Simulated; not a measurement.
Neutral thorium, 90 electrons, occupied as [Rn] 6d2 7s2.

Method: scalar-relativistic Kohn-Sham, PBEsol, spin-unpolarised, spherical densities, point nucleus; computed with a radial shooting solver on a logarithmic mesh with Libxc functionals.

Energy parts (eV):
total: -719497.60
kinetic: 839611.33
electron-nucleus: -1815620.53
Hartree: 268672.78
exchange-correlation: -12161.18

Orbitals (lengths in bohr, moments of r in powers of bohr):
orbital  occ.  eigenvalue (eV)      <r^2>       <r^4>
1s          2        -110028.0  0.0002780   2.194e-07
2s          2        -20403.09   0.004168  0.00003040
2p          6        -17067.45   0.003690  0.00002716
3s          2        -5113.489    0.02671    0.001075
3p          6        -4182.710    0.02844    0.001265
3d         10        -3349.877    0.02364   0.0009746
4s          2        -1285.286     0.1241     0.02205
4p          6        -981.1081     0.1443     0.03042
4d         10        -666.4272     0.1582     0.03865
4f         14        -329.4331     0.1610     0.04687
5s          2        -283.2332     0.5429      0.4138
5p          6        -190.4905     0.6911      0.6836
5d         10         -90.8694     0.9799       1.456
6s          2         -45.9560      2.623       9.838
6p          6         -23.3493      3.961       23.39
6d          2          -3.1028      11.67       253.2
7s          2          -4.4477      18.44       519.2
7p          0          -1.2284      39.99        2672

The highest occupied level is 6d at -3.103 eV. Summed over all electrons, <r^2> = 109.7 bohr^2, which gives a Langevin (diamagnetic) susceptibility term of -86.9 x 10^-6 cm^3/mol. The density falls to 0.001 e/bohr^3 at r = 5.46 bohr.

Time and hardware: the run behind this took 0.18 s of wall time on one thread (processor not recorded).
